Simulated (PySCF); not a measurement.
C6H17N2Si, SMILES [N]([SiH2]N(CC)CC)CC (connectivity only; charge and spin as stated), charge -1, multiplicity 1. Atoms are numbered in the order given.

```xyz
26

C      3.4341     1.4205    -0.0498
C      2.9977    -0.0482     0.1145
N      1.6720    -0.2711    -0.3444
Si     0.4839    -1.1270     0.4317
N     -1.0909    -0.2955     0.3043
C     -2.3399    -0.9862     0.4705
C     -3.3341    -0.8133    -0.6887
C     -1.1276     1.1534     0.3540
C     -1.0037     1.8268    -1.0181
H      4.4855     1.5760     0.2577
H      2.7856     2.0738     0.5554
H      3.3216     1.7229    -1.1030
H      3.7571    -0.6622    -0.4350
H      3.1599    -0.3151     1.1924
H      0.7923    -1.3782     1.9183
H      0.0630    -2.5128    -0.0534
H     -2.1229    -2.0602     0.5832
H     -2.8523    -0.6773     1.4113
H     -2.8738    -1.1457    -1.6301
H     -3.6267     0.2403    -0.8070
H     -4.2507    -1.4009    -0.5109
H     -0.2912     1.5188     0.9740
H     -2.0587     1.4812     0.8575
H     -1.8313     1.5352    -1.6816
H     -1.0026     2.9268    -0.9197
H     -0.0554     1.5025    -1.4671
```
Charge -1, spin multiplicity 1.

Geometry: B3LYP-D3(BJ)/def2-SVPD. The multiplicity is an assumed one; no other spin state was optimised. The isomer is the one that the SMILES or the coordinates give; other isomers of the formula were not compared. Other conformers were not sampled.

Two levels are set side by side: PBE/pcSseg-1 (PySCF) and PBE0/pcSseg-1 (PySCF). GIAO shifts against NH3 (¹⁵N), TMS (²⁹Si), TMS (¹H), TMS (¹³C) at the same level; non-relativistic, no solvent, atoms listed together averaged. Differences are taken from unrounded values.

| quantity | PBE0 | PBE | PBE minus PBE0 |
|---|---|---|---|
| δ(¹³C) of C1 (ppm) | 32.2 | 32.2 | 0.0 |
| δ(¹³C) of C2 (ppm) | 54.4 | 57.2 | 2.8 |
| δ(¹⁵N) of N3 (ppm) | 98.0 | 119.5 | 21.5 |
| δ(²⁹Si) of Si4 (ppm) | -46.6 | -52.7 | -6.1 |
| δ(¹⁵N) of N5 (ppm) | 59.6 | 73.3 | 13.8 |
| δ(¹³C) of C6, C8 (ppm) | 48.9 | 51.1 | 2.2 |

Rough cost on one machine, each run with all the roots and properties that it gave: PBE0 against PBE within a factor of 2.
